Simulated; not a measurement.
The numbers below are computed, except where a source is named.
Correlation energies from several functionals, in hartree. Species: Li2+ 1s1; Cm+ [Rn] 5f7 7s2. Code: a radial shooting solver on a logarithmic mesh with Libxc functionals. Model: non-relativistic Kohn-Sham, exchange-only LDA, spin-polarised, spherical densities, point nucleus. Every spin shell is full or empty, so the densities are truly spherical. Functionals are evaluated on that one density, not self-consistently.

| functional | Li2+ | Cm+ |
|---|---|---|
| PW92 | -0.033990 | -10.088 |
| VWN5 | -0.033926 | -10.128 |
| PZ | -0.034114 | -10.092 |
| Chachiyo | -0.033651 | -9.9765 |
| PBE | -0.0061681 | -6.0082 |
| PBEsol | -0.0085655 | -6.7070 |
| P86 | 0.0043959 | -6.7437 |
| PW91 | -0.0076841 | -6.4368 |
| AM05 | -0.029681 | -9.5402 |
| SCAN | 0 | -6.0824 |
| r2SCAN | 0 | -6.0934 |
| B95 | 0 | -7.5181 |

Cost: of two timed runs behind this, the shorter took 0.08 s of wall time and the longer 0.47 s, on one thread (processor not recorded).
